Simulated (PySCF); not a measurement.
Isomers of H6O2Si3. Gas-phase values, no solvent. One relaxed conformer stands for each flexible species; it need not be the lowest. Strings in code marks are SMILES.

The numbers are results of ωB97X-D3(BJ)/def2-TZVP // B3LYP-D3(BJ)/def2-TZVP in PySCF, not measurements. All candidates: neutral, multiplicity 1. Delta-SCF ions had no search for a lower state. Excitations are Tamm–Dancoff values on a coarser integration grid. The basis has no diffuse functions, so Rydberg states are missing or too high.

S1 excitation (TDA): 4.75 eV
T1 excitation (TDA): 4.15 eV
vertical ionisation energy (Delta-SCF): 9.07 eV

Question: Say which member has these values.
A. `O[SiH]1[SiH2]O[SiH2]1` (H–O–Si–Si torsion 44°)
B. `O[Si@@H]1O[SiH2][SiH2]1` (H–O–Si–Si torsion 179°)
C. `O[SiH](O)[SiH]=[SiH2]`
D. `O=[Si]([SiH3])[SiH2]O` (Si–Si–Si–O torsion 1°, Si–Si–O–H torsion -179°)

Answer: A, `O[SiH]1[SiH2]O[SiH2]1` (H–O–Si–Si torsion 44°). The others give `O[SiH](O)[SiH]=[SiH2]`: 4.07 eV, 1.71 eV, 7.84 eV; `O=[Si]([SiH3])[SiH2]O` (Si–Si–Si–O torsion 1°, Si–Si–O–H torsion -179°): 3.24 eV, 2.75 eV, 9.14 eV; `O[Si@@H]1O[SiH2][SiH2]1` (H–O–Si–Si torsion 179°): 5.56 eV, 4.93 eV, 9.39 eV
